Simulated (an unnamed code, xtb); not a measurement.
One start, two levels: C4H12Si, drawn as CC[SiH](C)C.

```xyz
17

C     -0.9252     1.3702    -1.0853
C      0.6281     0.2837     1.8517
C     -0.5118    -1.9075     0.0573
Si     0.7416    -0.5276     0.1733
C      0.4558     0.7344    -1.1863
H     -1.7170     0.5977    -1.1819
H     -1.0522     2.1078    -1.9053
H     -1.0398     1.8995    -0.1159
H     -0.4022     0.6607     2.0151
H      1.3448     1.1286     1.9025
H      0.8759    -0.4596     2.6370
H     -0.2794    -2.6803     0.8183
H     -1.5286    -1.5045     0.2419
H     -0.4701    -2.3601    -0.9545
H      2.0880    -1.0945     0.0100
H      1.2331     1.5234    -1.1085
H      0.5593     0.2282    -2.1691
```
Charge 0, spin multiplicity 1.

With GFN2-xTB as run in xtb the first stationary point (minimum) lies 17.86 kJ/mol below the start; the intended bonds are there; point group Cs.

Question: What does PBE0/def2-TZVP, restricted in the unnamed code give from the same start?

Answer: The same connectivity: the first stationary point (minimum) lies 9.57 kJ/mol below the start; the intended bonds are there; point group Cs.
Bond lengths (Å): C1–C5 1.527, C1–H6 1.093, C1–H7 1.093, C1–H8 1.093, C2–Si4 1.876, C2–H9 1.093, C2–H10 1.093, C2–H11 1.093, C3–Si4 1.876, C3–H12 1.093, C3–H13 1.093, C3–H14 1.093, Si4–C5 1.883, Si4–H15 1.495 (the first ones only); angles (°): C5–C1–H6 111.6, C5–C1–H7 111.7, C5–C1–H8 111.6, H6–C1–H7 107.2, H6–C1–H8 107.3, H7–C1–H8 107.2, Si4–C2–H9 111.4, Si4–C2–H10 111.1, Si4–C2–H11 110.8, H9–C2–H10 107.9, H9–C2–H11 107.7, H10–C2–H11 107.7, Si4–C3–H12 110.8, Si4–C3–H13 111.4 (the first ones only). PBE0: Another start of this set ends 54.3 kJ/mol lower at this level (C[Si](C)(C)C; Td). Bonds are judged by distance (1.2 times the sum of covalent radii, 1.32 for bridging hydrogen, 1.5 where pieces are held stiffly; atoms across a flat four-ring of two O, N, S or halogen bridges, and doubly bridged s-block atoms, are not joined).
